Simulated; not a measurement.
Values are calculated unless marked as measured or tabulated.
Tb4+, configuration [Xe] 4f5 5d2 (not the ground configuration). Level of theory: non-relativistic Kohn-Sham, LDA (Slater exchange, Perdew-Wang correlation), spin-polarised, spherical densities, point nucleus; open shells are filled with parallel spins first (spin-orbit coupling, left out, can overturn this in heavy ions); relativity is left out, which matters for an element this heavy (a radial shooting solver on a logarithmic mesh with Libxc functionals).

Unscreened Slater integrals over Kohn-Sham orbitals (cm^-1). They are taken over the spin-up orbitals.

integral    value
F0(5d,5d)  111790
F2(5d,5d)   59626
F4(5d,5d)   40164
F0(5d,5p)  123060
F2(5d,5p)   63447
G1(5d,5p)   77904
G3(5d,5p)   48722
F0(5d,4f)  141310
F2(5d,4f)   37151
F4(5d,4f)   18102
G1(5d,4f)   13419
G3(5d,4f)   12452
G5(5d,4f)  9926.0
F0(5d,5s)  126540
G2(5d,5s)   56366
F0(5p,5p)  139750
F2(5p,5p)   75781
F0(5p,4f)  170580
F2(5p,4f)   55243
G2(5p,4f)   22382
G4(5p,4f)   18710
F0(5p,5s)  145350
G1(5p,5s)  100430
F0(4f,4f)  288510
F2(4f,4f)  141970
F4(4f,4f)   90101
F6(4f,4f)   65123
F0(4f,5s)  182460
G3(4f,5s)   24813
F0(5s,5s)  151880

Derived for the open shells (J is the average intra-shell exchange parameter used in DFT+U). 4f: F4/F2 = 0.635, F6/F2 = 0.459, J = (286 F2 + 195 F4 + 250 F6)/6435 = 11570 cm^-1. 5d: Racah B = F2/49 - 5 F4/441 = 761.5 cm^-1, C = 35 F4/441 = 3188 cm^-1, C/B = 4.19, F4/F2 = 0.674, J = (F2 + F4)/14 = 7128 cm^-1.

The run behind this took 0.21 s (wall time) on one thread of Intel Xeon Platinum 8375C. The host was shared with other jobs, which can slow a run.
